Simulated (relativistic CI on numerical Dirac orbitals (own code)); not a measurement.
Slater and spin-orbit integrals, Pa LVI

Computed by Dirac-Coulomb-Breit CI, KLI orbitals optimised for each configuration, model QED, unscaled Slater integrals (own radial code, finite nucleus).

Slater integrals F^k, G^k are unscaled and averaged over j, outside the closed core [Ar] 3d10; ζ comes from projecting the Hamiltonian with its Breit term on Σ l·s of the shell.

- 4s²4p⁵4d: ζ(4p) = 1.527e+06, F^2(4p,4d) = 323770, G^1(4p,4d) = 396980, G^3(4p,4d) = 255260, ζ(4d) = 186860 cm⁻¹; <r>(4p) = 0.3075, <r^2>(4p) = 0.1074, <r>(4d) = 0.3058, <r^2>(4d) = 0.1071 (bohr units).
- 4s²4p⁵4f: ζ(4p) = 1.5236e+06, F^2(4p,4f) = 331200, G^2(4p,4f) = 246970, G^4(4p,4f) = 185290, ζ(4f) = 38787 cm⁻¹; <r>(4p) = 0.3077, <r^2>(4p) = 0.1075, <r>(4f) = 0.2795, <r^2>(4f) = 0.08793 (bohr units).
- 4s4p⁶4d: G^2(4s,4d) = 320740, ζ(4d) = 187570 cm⁻¹; <r>(4s) = 0.2961, <r^2>(4s) = 0.09888, <r>(4d) = 0.3059, <r^2>(4d) = 0.1071 (bohr units).

Averages of the first 10 configurations, taken without configuration mixing, which lowers the lowest level and can move excited configurations by several eV; other configurations of the list can lie among them:

```csv
Configuration,Parity,States,Average energy above the lowest level (eV)
4s²4p⁶,even,1,0.3
4s²4p⁵4d,odd,60,352.1
4s²4p⁵4f,even,84,646.0
4s4p⁶4d,even,20,707.9
4s4p⁶4f,odd,28,1002.1
4p⁶4d4f,odd,140,1713.1
4s²4p⁵5s,odd,12,1295.6
4p⁶4d²,even,45,1421.8
4p⁵4d³,odd,720,1769.4
4p⁵4d²4f,even,3780,2057.4
```

The run behind this needed 1.4 s of wall time on one thread of Arm Neoverse V1. The host was shared with other jobs, which can slow a run.
